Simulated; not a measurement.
The same ligand exchange along the group F, Cl, Br.

Computed with an electronic-structure code on PBE0-D4/def2-TZVP structures; ΔE is electronic, products minus reactants. CCSD(T)/CBS is the MP2 limit (def2-TZVPP, def2-QZVPP) plus CCSD(T) − MP2 in def2-TZVPP, frozen cores. This one scheme is used for every species. DFT in def2-TZVPP. For Br outer-core shells are correlated without core-valence functions, which leaves a few kJ/mol of doubt a bond. Scalar relativity is left out up to krypton. One conformer a species, not always the lowest.

```tsv
reaction	CCSD(T)/CBS(def2) (kJ/mol)
`CCB(N)F` + NH₃ → `CCB(N)N` + H–F	51
`CCB(N)Cl` + NH₃ → `CCB(N)N` + HCl	11
`CCB(N)Br` + NH₃ → `CCB(N)N` + HBr	?
```

Problem. Fill in the missing values. (Estimate.)

Solution. Computed: `CCB(N)Br` + NH₃ → `CCB(N)N` + HBr: +7.8 kJ/mol.

Largest T1 diagnostic: 0.011, for `CCB(N)F`.

Wall-clock times of runs on species here: PBE0-D4/def2-TZVP vibrational analysis (8 runs), 1.2 s to 2.9 min each. They ran on 2 to 4 threads of various AMD EPYC and Arm Neoverse processors (where recorded). Some shared hosts; development build.
